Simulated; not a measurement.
**Which is lower?**

The two ends of one reaction step of CH9NOSi, closed shell (PBE0-D4/def2-TZVP).

A:

```
13
angstrom
Si -0.0851 -0.9022 0.7675
O -0.7424 1.6406 -1.7216
H 0.5008 -2.0413 1.5369
H -1.5573 -0.9352 0.9776
C 0.6736 0.6974 1.3298
H -0.5200 0.7024 -1.5821
N 0.1423 -1.0513 -0.9581
H -1.6654 1.6489 -1.9811
H 0.2461 1.5316 0.7687
H 1.7557 0.6939 1.1730
H 0.4939 0.8543 2.3962
H 1.0961 -1.0239 -1.2936
H -0.3382 -1.8151 -1.4131
```

B:

Si1  (0.096, 0.092, 0.496)
O2  (-0.200, 0.877, -0.943)
H3  (1.333, -0.720, 0.403)
H4  (-1.061, -0.753, 0.876)
C5  (0.341, 1.395, 1.821)
H6  (-0.433, -1.003, -2.243)
N7  (-0.324, -1.887, -1.761)
H8  (-0.194, 1.833, -0.880)
H9  (-0.547, 2.021, 1.943)
H10  (1.193, 2.044, 1.598)
H11  (0.538, 0.915, 2.784)
H12  (0.430, -2.395, -2.206)
H13  (-1.174, -2.421, -1.889)
(Å)

Computed with an electronic-structure code (basis: def2-TZVPP); correlated methods freeze the cores. B3LYP uses VWN-RPA correlation.

Q: Which structure is lower at CCSD(T), and by how much? (To be estimated.)

A: By the calculation: B, by 0.289 eV (electronic energy, against the other). By their contacts, A is a complex of CH₇NSi ([CH3][SiH2][NH2]) + H₂O and B is a complex of CH₆OSi ([CH3][SiH2][OH]) + NH₃.

All methods give the same order:

| method | E(B) − E(A) (eV) |
| --- | --- |
| SPW92 | -0.184 |
| PBE-D4 | -0.216 |
| BLYP-D4 | -0.265 |
| r2SCAN-D4 | -0.285 |
| B97M-V | -0.325 |
| PBE0-D4 | -0.233 |
| B3LYP-D4 | -0.277 |
| r2SCAN0-D4 | -0.285 |
| BHLYP-D4 | -0.311 |
| CAM-B3LYP-D4 | -0.288 |
| wB97X-V | -0.290 |
| wB97M-V | -0.299 |
| B2PLYP | -0.295 |
| PBE-QIDH | -0.265 |
| RPA on PBE | -0.301 |
| HF | -0.383 |
| MP2 | -0.279 |
| CCSD | -0.303 |
| CCSD(T) | -0.289 |

The T1 diagnostic stays at or below 0.010.

Labels in which every atom is bracketed show which atoms are joined, not bond orders.

For scale, one of the runs: CCSD(T)/def2-TZVPP, 261 basis functions, launched by `dft run in.yaml --threads 4 --pin off --events-out ev --progress --plain --max-ram 9574MiB`. Time: 3 min of wall clock on 4 CPU threads of an Arm Neoverse V1; the host was shared. Peak host memory: 6.2 GiB.
